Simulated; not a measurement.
Results of a calculation; reference values are marked as such.
Species: the fermium ion Fm4+. Configuration: [Rn] 5f10.

Level of theory: scalar-relativistic Kohn-Sham, LDA (Slater exchange, Perdew-Wang correlation), spin-polarised, spherical densities, finite nucleus; open shells are filled with parallel spins first (spin-orbit coupling, left out, can overturn this in heavy ions); Fermi nuclear charge, rms radius 5.89 fm (estimated from 0.836 A^(1/3) + 0.57 fm) (a radial shooting solver on a logarithmic mesh with Libxc functionals).

Energy parts (hartree):
| part | energy |
|---|---|
| total | -34672.8856 |
| kinetic | 42348.0969 |
| electron-nucleus | -89077.8279 |
| Hartree | 12589.1290 |
| exchange-correlation | -532.2836 |

Orbitals (lengths in bohr, moments of r in powers of bohr; r(max) is where P^2 peaks; r(90%) holds 90 % of the orbital's charge):
orbital	occ.	eigenvalue (hartree)	r(max)	<1/r>	r(90%)
1s down	1	-5236.987	0.006926	143.6	0.0225
1s up	1	-5236.987	0.006926	143.6	0.0225
2s up	1	-1013.499	0.04228	33.92	0.0790
2s down	1	-1013.498	0.04228	33.92	0.0790
2p up	3	-815.4943	0.03709	26.91	0.0789
2p down	3	-815.4928	0.03709	26.91	0.0789
3s up	1	-263.8661	0.1204	12.39	0.192
3s down	1	-263.8438	0.1204	12.39	0.192
3p up	3	-209.9344	0.1254	10.45	0.204
3p down	3	-209.9110	0.1253	10.45	0.204
3d up	5	-168.9298	0.1029	9.592	0.193
3d down	5	-168.9106	0.1029	9.592	0.193
4s up	1	-71.63454	0.2670	5.435	0.400
4s down	1	-71.61813	0.2670	5.434	0.400
4p up	3	-54.07332	0.2896	4.664	0.440
4p down	3	-54.05804	0.2896	4.664	0.440
4d up	5	-38.46545	0.2920	4.207	0.465
4d down	5	-38.44857	0.2920	4.207	0.464
4f up	7	-22.67256	0.2494	3.869	0.467
4f down	7	-22.64921	0.2494	3.870	0.467
5s up	1	-17.87246	0.5428	2.521	0.798
5s down	1	-17.80440	0.5424	2.525	0.797
5p up	3	-12.21626	0.6081	2.141	0.912
5p down	3	-12.13343	0.6074	2.145	0.911
5d up	5	-6.85402	0.6775	1.802	1.07
5d down	5	-6.76165	0.6765	1.805	1.07
6s up	1	-3.91246	1.126	1.092	1.73
6s down	1	-3.83702	1.129	1.085	1.74
6p up	3	-2.52072	1.353	0.8639	2.14
6p down	3	-2.46713	1.361	0.8547	2.16
5f up	7	-1.94358	0.8141	1.288	1.59
5f down	3	-1.85587	0.8139	1.280	1.62

The highest occupied level is 5f down at -50.501 eV. The electron density at the nucleus is 1.362e+07 e/bohr^3 (large components only). The spin density at the nucleus is -15.53 e/bohr^3 (1s 0.01, 2s -4.39, 3s -18.24, 4s 12.81, 5s -61.08, 6s 55.36). For comparison, the ionisation energy in NIST's Atomic Spectra Database is 55 eV (theoretical). In exact Kohn-Sham theory the highest level is minus the ionisation energy, but local and semilocal functionals leave it too shallow, through self-interaction and a potential that decays too fast; potentials with the right tail come closer. Summed over all electrons, <r^2> = 44.52 bohr^2, which gives a Langevin (diamagnetic) susceptibility term of -35.3 x 10^-6 cm^3/mol. The density falls to 0.001 e/bohr^3 at r = 3.15 bohr. Spin moment in Bohr magnetons: 4.

Time and hardware: the run behind this took 0.35 s on one thread (processor not recorded).
